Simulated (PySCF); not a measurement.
CH4BrInO, singlet, at a GFN2-xTB geometry (such geometries of metal compounds can be far from the true shape) (all electrons, no relativity).

Input for PySCF:
```python
from pyscf import gto, scf, mcscf
import numpy

mol = gto.M(
    atom='''
In   -0.73769868   -0.44365677    0.18079532
H    -2.08255273   -1.06928735    0.99707173
Br    1.11511138    1.07437123    0.79940783
O    -0.61917872   -1.06333989   -1.68409071
C     0.37296286   -0.72717625   -2.61942044
H     0.87589286   -1.64010651   -2.95387013
H    -0.09516771   -0.24017421   -3.48076800
H     1.13581735   -0.04446665   -2.21142999
''',
    basis='sto-3g',
    verbose=3,
)

mf = scf.RHF(mol)
mf.kernel()
mc = mcscf.CASSCF(mf, 6, 4)
mc.fix_spin_(ss=0.0)
mc = mc.state_average_([0.5, 0.5])
mc.kernel()
```

### Question
What does this run give for the SCF-reference Mulliken (on the basis functions themselves) charges in atom order, nuclear repulsion energy, total energy of the lowest state?

### Answer

```
Item                                                                                                                                                     Value
--------------------------------------------------------------------------------  ----------------------------------------------------------------------------
SCF-reference Mulliken (on the basis functions themselves) charges in atom order  In1 0.86, H2 -0.17, Br3 -0.32, O4 -0.43, C5 -0.07, H6 0.04, H7 0.04, H8 0.03
nuclear repulsion energy                                                                                                                           684.3618 Eh
total energy of the lowest state                                                                                                               -8341.234805 Ha
```

### Question
Roughly what does it cost on one core?

### Answer
about 40 core-seconds (a rough figure).
